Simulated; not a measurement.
The numbers below are computed, except where a source is named.
Species: the antimony ion Sb2+. Configuration: [Kr] 4d10 5p1 6s2 (not the ground configuration).

Code: a radial shooting solver on a logarithmic mesh with Libxc functionals. Model: Dirac Kohn-Sham, PBE, spin-unpolarised, spherical densities, point nucleus; open shells are shared between the two j in proportion to 2j + 1.

Energy parts (hartree):
| part | energy |
|---|---|
| total | -6481.02150 |
| kinetic | 6839.26663 |
| electron-nucleus | -15686.04152 |
| Hartree | 2535.46162 |
| exchange-correlation | -169.70822 |

Orbitals (lengths in bohr, moments of r in powers of bohr; <r^-3> diverges for s and p1/2; r(90%) holds 90 % of the orbital's charge):
orbital      occ.  eigenvalue (hartree)  r(90%)  <r^-3>      <r>
1s1/2           2             -1114.078  0.0511       -  0.02842
2s1/2           2             -170.4127   0.189       -   0.1222
2p1/2           2             -159.4946   0.169       -   0.1033
2p3/2           4             -150.2400   0.177    4597   0.1087
3s1/2           2             -34.29840   0.486       -   0.3302
3p1/2           2             -29.83662   0.483       -   0.3208
3p3/2           4             -28.12880   0.499   865.4   0.3321
3d3/2           4             -20.25292   0.478   136.8   0.3033
3d5/2           6             -19.89802   0.483   127.3   0.3069
4s1/2           2              -6.55943    1.14       -   0.7902
4p1/2           2              -5.04957    1.22       -   0.8310
4p3/2           4              -4.73311    1.26   160.5   0.8597
4d3/2           4              -2.33748    1.54   18.46    1.005
4d5/2           6              -2.29070    1.56   17.02    1.017
5s1/2           0              -1.35999    2.85       -    1.978
5p1/2    0.333333              -1.00164    3.31       -    2.267
5p3/2    0.666667              -0.96084    3.41   20.75    2.342
5d3/2           0              -0.51047    4.89   1.578    3.340
5d5/2           0              -0.50648    4.92   1.470    3.366
6s1/2           2              -0.49370    5.96       -    4.264

The highest occupied level is 6s1/2 at -13.434 eV. The configuration is held as typed, so some empty levels lie below it. The density falls to 0.001 e/bohr^3 at r = 5.44 bohr.

The calculation behind this took 0.14 s on one thread (processor not recorded).
